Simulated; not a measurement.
Consider the formal hydrolysis of a Mg–O bond: `[F][Mg-]1[O]C=CC=[O+]1` + H₂O → `[OH][Mg][F]` + `O=C/C=C\O`.

Computed with an electronic-structure code on PBE0-D4/def2-TZVP structures; ΔE is electronic, products minus reactants. CBS: MP2 limit from def2 TZ/QZ plus the TZ coupled-cluster correction, frozen cores. This one scheme is used for every species. Functionals use def2-TZVPP. For Mg outer-core shells are correlated without core-valence functions, which leaves a few kJ/mol of doubt a bond. One conformer a species, not always the lowest.

| level | ΔE (kJ/mol) |
| --- | --- |
| r2SCANh-D4 | 149.4 |
| BHLYP | 156.1 |
| RPA@PBE/def2-TZVPP | 153.3 |
| MP2/def2-TZVPP | 142.4 |

What does CCSD(T)/CBS give? (Best estimate.)

The program gave: +153.0 kJ/mol. The listed levels differ from it by -3.6, 3.1, 0.3, -10.6 kJ/mol.

Largest T1 diagnostic among the species: 0.018.

From BLYP to BHLYP (50 % exact exchange), in def2-TZVPP and without D4, ΔE moves by +22.3 kJ/mol. Leaving LDA and LC-ωPBE aside and taking each functional with its dispersion term where it has one, the values, not all of them listed here, spread over 24.3 kJ/mol, from PBE-D4 to BHLYP-D4. LDA lies −5.1 kJ/mol from PBE without D4. The D4 term adds +5.8 kJ/mol with B3LYP and +3.3 kJ/mol with PBE0; it sums over pairs of atoms, weighted by their polarisabilities, and B3LYP, whose exchange is more repulsive, gets the larger term.

B3LYP here is the variant with VWN-RPA as its local correlation; programs differ in this.

CCSD(T)/CBS has its own doubt, a few kJ/mol and more with outer-core shells, so smaller differences from it don't rank the levels.

Wall times of runs on species here (3 to 10 atoms): PBE0-D4/def2-TZVPP single point (4 runs), 0.2 to 3.8 s each; BHLYP-D4/def2-TZVPP single point (4 runs), 0.25 to 3.9 s each; PBE0-D4/def2-TZVP relaxation (4 runs), 0.8 to 33 s each; PBE0-D4/def2-TZVP vibrational analysis (4 runs), 0.8 s to 3.1 min each. They ran on 2 to 4 threads of Arm Neoverse V2 (where recorded). Some hosts were shared with other jobs. The program was a development build.
